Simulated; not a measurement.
Reactions of CAlF₂N, SMILES `N#[C][Al]([F])[F]`.

Program: an electronic-structure code. Geometries: PBE0-D4/def2-TZVP. ΔE: electronic, gas phase. CCSD(T)/CBS adds triple-zeta CCSD(T) − MP2 to the extrapolated MP2 energy (def2 sets, frozen cores). This one scheme is used for every species. DFT in def2-TZVPP. Elements past krypton have def2 core potentials. For Ge, Se, Sn outer-core shells are correlated without core-valence functions, which leaves a few kJ/mol of doubt a bond. Scalar relativity is left out up to krypton. One conformer a species, not always the lowest. Close contacts that the SMILES don't draw, and that count in the energies: O···B 1.68 Å in `BCO`.

```tsv
reaction	B2PLYP (eV)	PBE0-D4 (eV)
`N#[C][Al]([F])[F]` + `[AlH2][SH]` → `[F][Al]([F])[SH]` + `N#[C][AlH2]`	-0.03	-0.03
`N#[C][Al]([F])[F]` + `BCO` → `BCOC#N` + `[F][AlH][F]`	1.20	1.14
`N#[C][Al]([F])[F]` + `C[SeH]` → `C[Se][Al]([F])[F]` + `C#N`	-0.52	-0.62
`N#[C][Al]([F])[F]` + `O[SiH3]` → `[F][Al]([F])[O][SiH3]` + `C#N`	-1.01	-0.95
`N#[C][Al]([F])[F]` + `C=C[CH2][SnH2][F]` → `C=C[CH2][Al]([F])[F]` + `N#[C][SnH2][F]`	0.30	0.20
`N#[C][Al]([F])[F]` + `CC(=O)[SeH]` → `[F][Al]([F])[SeH]` + `CC(=O)C#N`	-0.41	-0.50
`N#[C][Al]([F])[F]` + `C[CH]1[AlH][GeH2]1` → `[CH3][Al]([F])[C]#N` + `F[CH]1[AlH][GeH2]1`	2.36	2.24
`N#[C][Al]([F])[F]` + `C=CC` → `C=C[CH2][Al]([F])[F]` + `C#N`	0.65	0.49
`N#[C][Al]([F])[F]` + `C#C[SiH3]` → `C#C[SiH2]C#N` + `[F][AlH][F]`	0.19	0.17
`N#[C][Al]([F])[F]` + H₂Se → `[F][Al]([F])[SeH]` + `C#N`	-0.58	-0.66
```

(1) Give the CCSD(T)/CBS values in the same order. (Best estimate.)

Largest T1 diagnostic: 0.015, for `CC(=O)C#N`.

Answers

(1) The calculation gave: -0.03, 1.33, -0.58, -1.01, 0.31, -0.43, 2.45, 0.59, 0.19, -0.63 eV.

Wall-clock times of runs on species here (3 to 12 atoms): PBE0-D4/def2-TZVPP single point (25 runs), 0.3 to 7 s each on 2 to 4 threads; PBE0-D4/def2-TZVP vibrational analysis (24 runs), 3.6 s to 5.1 min each on 2 to 4 threads, plus one NVIDIA H100 GPU for one of the runs. They ran on various AMD EPYC and Arm Neoverse processors (where recorded). Some hosts and some GPUs were shared, so the times are rough. The program was a development build.
